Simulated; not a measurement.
Series: Si29H36 with surface Si-H replaced by Si-NH2. All species are isolated molecules in the gas phase. Each species was relaxed from one start; no search for lower structures was made at this level. All members: neutral, multiplicity 1. Level: PBE0-D3(BJ)/def2-SVP // PBE-D3(BJ)/def2-SVP.  Orbital energies are measured against the vacuum level.

```csv
species,k (number of NH2 groups),LUMO (eV)
Si29H36 nanodot,0,-1.82
"Si29H35(NH2)1 nanodot, groups spread as far apart as possible",1,-1.77
"Si29H34(NH2)2 nanodot, groups spread as far apart as possible",2,withheld
"Si29H32(NH2)4 nanodot, groups spread as far apart as possible",4,-1.66
"Si29H30(NH2)6 nanodot, groups spread as far apart as possible",6,-1.62
"Si29H27(NH2)9 nanodot, groups spread as far apart as possible",9,-1.58
```

Q: Fit LUMO = a + b·x to the 5 complete rows by least squares, with x = k, the number of NH2 groups. Give a, b and the rms residual, and predict the withheld value.

A: Means of the 5 rows: x̄ = 4, ȳ = -1.69 eV. Σ(x − x̄)² = 54 and Σ(x − x̄)(y − ȳ) = 1.45, so b = 0.027 and a = ȳ − b·x̄ = -1.798 eV. The rms residual is 0.021 eV. At x = 2 the line gives -1.74 eV. The run for Si29H34(NH2)2 nanodot, groups spread as far apart as possible gave -1.75 eV, so the line is off by 0.01 eV, within twice the rms residual.

Codes: unnamed code.
